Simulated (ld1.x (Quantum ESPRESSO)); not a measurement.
Configuration tests for thulium (Tm) (ultrasoft)

| Item | Value |
| --- | --- |
| Element | thulium |
| Generator | ld1.x (Quantum ESPRESSO) 7.5 |
| Type | ultrasoft |
| Functional | Wu–Cohen |
| Relativity | scalar-relativistic |
| Frozen core | [Kr] |
| Valence charge | 33 |
| Reference configuration | 4d10 4f13 5s2 5p6 5d0 6s2 6p0 |
| Partial waves | 5s (bound): rcut 1.60, rcutus 1.70 bohr; 6s (bound): rcut 1.60, rcutus 1.70 bohr; 5p (bound): rcut 1.95, rcutus 2.25 bohr; 6p (bound, empty): rcut 1.95, rcutus 2.25 bohr; 4d (bound): rcut 1.00, rcutus 1.20 bohr; 5d (bound, empty): rcut 1.00, rcutus 1.20 bohr; 4f (bound): rcut 0.80, rcutus 1.05 bohr; 4f channel at 5.05 Ry: rcut 0.80, rcutus 1.05 bohr |
| Local potential | all-electron potential smoothed inside 1.45 bohr (lloc = -2) |
| Core correction | none |
| Augmentation charge | PSQ, inside the norm-conserving radii |

Energies are relative to the spin-unpolarised reference configuration 4d10 4f13 5s2 5p6 5d0 6s2 6p0; without spin polarisation the order of configurations can differ from experiment. Not all tests gave a result: test run stopped at test 6 of 7 (negative rho), 1 before it not solved. Left out of the table: 4d10 4f12 5s2 5p6 5d1 6s2 6p0 (solver errors, printed error -3.5 eV).

Its overlap operator is not positive definite in a basis up to 400 Ry (lowest eigenvalue p -0.0031), so the file is unfit for use: the generalised eigenproblem breaks down once the basis is large enough, and its test numbers describe a broken file.

```tsv
valence configuration	charge	ΔE all-electron (eV)	error AE − PS (meV)
4d10 4f13 5s2 5p6 5d0 6s1 6p0	+1	6.453	-1.3
4d10 4f13 5s2 5p6 5d0 6s0 6p0	+2	18.375	-3.4
4d10 4f12 5s2 5p6 5d0 6s0 6p0	+3	44.839	-81
4d10 4f13 5s2 5p6 5d0 6s0 6p2	0	5.906	+0.2
```

Levels in the configuration 4d10 4f13 5s2 5p6 5d0 6s1 6p0:

```json
{"level": "4d", "all-electron (eV)": "-178.204", "pseudo (eV)": "-178.199"}
{"level": "4f", "all-electron (eV)": "-9.795", "pseudo (eV)": "-9.791"}
{"level": "5s", "all-electron (eV)": "-60.162", "pseudo (eV)": "-60.155"}
{"level": "5p", "all-electron (eV)": "-33.672", "pseudo (eV)": "-33.657"}
{"level": "6s", "all-electron (eV)": "-9.093", "pseudo (eV)": "-9.092"}
```

The ghost test of this file was not conclusive.

Run time: the calculation behind this took 3.3 s (wall time) on one thread (processor not recorded).
